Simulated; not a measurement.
A set of 12 reactions (ligand exchange), with CCSD(T)/CBS values in kJ/mol:

| reaction | ΔE |
| --- | --- |
| `OB(Cl)Cl` + HCl → `ClB(Cl)Cl` + H₂O | 54.4 |
| `N[CH2][Zn][F]` + `BS` → `B[S][Zn][CH2]N` + H–F | -4.1 |
| `CN([SiH3])B[SiH3]` + HCl → `[SiH3]BCl` + `CN[SiH3]` | 52.1 |
| `[SiH3][SiH2][GeH2][GeH2][SiH2][GeH3]` + `BN` → `BN[SiH2][SiH3]` + `[GeH3][SiH2][GeH2][GeH3]` | 3.2 |
| `[PH2][GeH2][SH]` + `NCS` → `NCSP` + `[SH][GeH3]` | 3.6 |
| `C[SiH2]OB[SiH3]` + `CC(=N)[SiH3]` → `C/C([SiH3])=N\[SiH3]` + `BO[SiH2]C` | -48.1 |
| `CC(C)=N[SiH3]` + `OBN[SiH3]` → `OBN([SiH3])[SiH3]` + `CC(C)=N` | -22.3 |
| `F[SiH](Cl)[SiH2][SiH3]` + `[SH][GeH3]` → `F[SiH](Cl)[S][GeH3]` + `[SiH3][SiH3]` | -74.8 |
| `[NH]=[Ta]([OH])([OH])[Cl]` + NH₃ → `[NH]=[Ta]([NH2])([OH])[Cl]` + H₂O | 41.7 |
| `C[SiH](O)[Si](O)(O)O` + H–F → `O[Si](O)(O)F` + `C[SiH2]O` | -173.6 |
| `C[S][Hf]([OH])([F])[Cl]` + HCl → `[OH][Hf]([F])([Cl])[Cl]` + CH₃SH | -77.2 |
| `[OH][SnH]([Cl])[Cl]` + CH₃OH → `C[O][SnH]([Cl])[Cl]` + H₂O | -5.9 |

Isolated molecules relaxed with PBE0-D4/def2-TZVP; ΔE leaves out vibrations. CBS: MP2 limit from def2 TZ/QZ plus the TZ coupled-cluster correction, frozen cores. Small cases extrapolate CCSD(T) itself. DFT in def2-TZVPP. B3LYP here is the variant with VWN-RPA as its local correlation; programs differ in this. Elements past krypton have def2 core potentials. For Ge, Hf, Sn, Ta outer-core shells are correlated without core-valence functions, which leaves a few kJ/mol of doubt a bond. Scalar relativity is left out up to krypton. Each species was taken in one conformer, which may not be the lowest.

Give the mean, mean absolute and largest difference (level minus CCSD(T)/CBS, kJ/mol) for: PBE-D4, r2SCAN-D4, PBE0-D4, B3LYP-D4, ωB97X-V, r2SCAN, PBE0, B3LYP, MP2/def2-TZVPP, HF/def2-QZVPP, MP2/def2-QZVPP, HF/CBS(def2), MP2/CBS(def2), CCSD/CBS(def2). (An estimate is asked.)

The program gave:
| level | mean | mean absolute | largest |
| --- | --- | --- | --- |
| PBE-D4 | 6.2 | 8.5 | 28.9 |
| r2SCAN-D4 | 1.5 | 3.8 | 9.0 |
| PBE0-D4 | 3.8 | 5.8 | 16.6 |
| B3LYP-D4 | 2.2 | 4.3 | 8.1 |
| ωB97X-V | 1.9 | 4.9 | 12.6 |
| r2SCAN | 1.0 | 4.7 | 9.5 |
| PBE0 | 2.9 | 5.5 | 10.8 |
| B3LYP | 1.1 | 9.5 | 16.0 |
| MP2/def2-TZVPP | -2.1 | 3.1 | -8.9 |
| HF/def2-QZVPP | -6.1 | 18.2 | -47.4 |
| MP2/def2-QZVPP | -3.0 | 3.4 | -10.5 |
| HF/CBS(def2) | -6.2 | 18.3 | -47.8 |
| MP2/CBS(def2) | -3.4 | 3.8 | -10.9 |
| CCSD/CBS(def2) | -0.5 | 2.8 | -6.5 |

The largest T1 diagnostic in the set is 0.018, for `[NH]=[Ta]([OH])([OH])[Cl]` (customary mark 0.02).

CCSD(T)/CBS is a level of theory with its own doubt, and the functionals carry their triple-zeta basis error, so these figures describe this set and don't rank the functionals.

Wall-clock times of runs on species here (2 to 20 atoms): PBE-D4/def2-TZVPP single point (42 runs), 0.2 to 7.5 s each on 2 to 6 threads, plus one NVIDIA H100 GPU for 5 of the runs; B3LYP-D4/def2-TZVPP single point (42 runs), 0.25 to 11 s each on 2 to 6 threads, plus one NVIDIA H100 GPU for 5 of the runs; MP2/def2-QZVPP single point (26 runs), 3.3 to 62 s each on 2 to 6 threads, plus one NVIDIA H100 GPU for 4 of the runs; PBE0-D4/def2-TZVP vibrational analysis (32 runs), 0.8 s to 5.2 min each on 2 to 4 threads, plus one NVIDIA H100 GPU for 2 of the runs. They ran on various AMD EPYC, Arm Neoverse and Intel Xeon processors (where recorded). Some hosts and some GPUs were shared with other jobs. The program was a development build.
